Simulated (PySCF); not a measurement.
F5Si2, charge +1, singlet, geometry from GFN2-xTB (a state made from the parent by changing its charge); DF-BLYP/def2-SVP (PySCF).

Here is a job for PySCF.
```python
from pyscf import gto, scf, dft

mol = gto.Mole()
mol.atom = '''
    F     2.049447   -1.472358    0.085346
    Si    1.238797   -0.141977    0.012052
    F     2.314728    0.985506   -0.042440
    Si   -1.085740    0.117108   -0.008311
    F    -1.600826   -0.318804    1.395069
    F    -1.370639    1.623111   -0.284226
    F    -1.630798   -0.778771   -1.159568
'''
mol.basis = 'def2-svp'
mol.charge = 1
mol.spin = 0
mol.verbose = 4
mol.build()

mf = dft.RKS(mol)
mf.xc = 'blyp'
mf = mf.density_fit(auxbasis='def2-universal-jkfit')
mf.kernel()
mf.analyze()
```

Output, abridged:

```
PySCF version 2.14.0

[INPUT] verbose = 4
[INPUT] num. atoms = 7
[INPUT] num. electrons = 72
[INPUT] charge = 1
[INPUT] spin (= nelec alpha-beta = 2S) = 0
[INPUT] symmetry False subgroup None
[INPUT] Mole.unit = angstrom
[INPUT] Symbol           X                Y                Z      unit          X                Y                Z       unit  Magmom
[...]
nuclear repulsion = 488.180650978375
number of shells = 46
number of NR pGTOs = 192
number of NR cGTOs = 106
basis = def2-svp
ecp = {}

******** <class 'pyscf.df.df_jk.DFRKS'> ********
method = DFRKS
initial guess = minao
damping factor = 0
level_shift factor = 0
DIIS = <class 'pyscf.scf.diis.CDIIS'>
diis_start_cycle = 1
diis_space = 8
diis_damp = 0
SCF conv_tol = 1e-09
SCF conv_tol_grad = None
SCF max_cycles = 50
direct_scf = False
XC library pyscf.dft.libxc version 7.1.2
    S. Lehtola, C. Steigemann, M. J. T. Oliveira, and M. A. L. Marques,  SoftwareX 7, 1–5 (2018)
XC functionals = blyp
    A. D. Becke,  Phys. Rev. A 38, 3098 (1988)
    C. Lee, W. Yang, and R. G. Parr,  Phys. Rev. B 37, 785 (1988)
    B. Miehlich, A. Savin, H. Stoll, and H. Preuss,  Chem. Phys. Lett. 157, 200 (1989)
radial grids:
    Treutler-Ahlrichs [JCP 102, 346 (1995); DOI:10.1063/1.469408] (M4) radial grids

becke partition: Becke, JCP 88, 2547 (1988); DOI:10.1063/1.454033
pruning grids: <function nwchem_prune>
grids dens level: 3
symmetrized grids: False
atomic radii adjust function: <function treutler_atomic_radii_adjust>
small_rho_cutoff = 0
Set gradient conv threshold to 3.16228e-05
Initial guess from minao.
tot grids = 109672
init E= -1078.59350522951
[...]
cycle= 1 E= -1077.18791367657  delta_E= 1.41  |g|= 1.34  |ddm|=  3.1
[...]
cycle= 2 E= -1075.07676163654  delta_E= 2.11  |g|= 3.69  |ddm|=  3.7
[...]
cycle= 3 E= -1077.52415328491  delta_E= -2.45  |g|= 0.162  |ddm|= 2.66
[...]
cycle= 4 E= -1077.5219271973  delta_E= 0.00223  |g|= 0.207  |ddm|= 0.253
[...]
cycle= 5 E= -1077.52903672924  delta_E= -0.00711  |g|= 0.0242  |ddm|= 0.137
[...]
cycle= 6 E= -1077.52919016116  delta_E= -0.000153  |g|= 0.00435  |ddm|= 0.0274
[...]
cycle= 7 E= -1077.52919189095  delta_E= -1.73e-06  |g|= 0.00298  |ddm|= 0.00355
[...]
cycle= 8 E= -1077.52919341289  delta_E= -1.52e-06  |g|= 0.000378  |ddm|= 0.0019
[...]
cycle= 9 E= -1077.52919344063  delta_E= -2.77e-08  |g|= 6.25e-05  |ddm|= 0.000379
[...]
cycle= 10 E= -1077.5291934407  delta_E= -6.73e-11  |g|= 5.89e-05  |ddm|= 7.98e-05
[...]
cycle= 11 E= -1077.52919344128  delta_E= -5.78e-10  |g|= 5.83e-06  |ddm|= 3.94e-05
[...]
Extra cycle  E= -1077.52919344127  delta_E= 1.23e-11  |g|= 1.02e-05  |ddm|= 1.48e-05
converged SCF energy = -1077.52919344127
**** SCF Summaries ****
Total Energy =                       -1077.529193441265306
Nuclear Repulsion Energy =             488.180650978375184
One-electron Energy =                -2453.721155846016700
Two-electron Energy =                  888.011311426376324
Two-electron Coulomb Energy =          982.023427368648868
DFT Exchange-Correlation Energy =      -94.012115942272558
HOMO-LUMO gap [eV] =                     5.361664489537529
**** MO energy ****
[...]
 ** Mulliken pop on meta-lowdin orthogonal AOs  **
 ** Mulliken pop  **
 ** Mulliken atomic charges  **
charge of    0F =     -0.31112
charge of    1Si =      1.28596
charge of    2F =     -0.31093
charge of    3Si =      1.43662
charge of    4F =     -0.36630
charge of    5F =     -0.36749
charge of    6F =     -0.36674

WARN: System has nonzero charge 1; the dipole moment is origin-dependent.
Location of origin: [0. 0. 0.]

Dipole moment(X, Y, Z, Debye):  2.12750, -0.30436,  0.04399
```
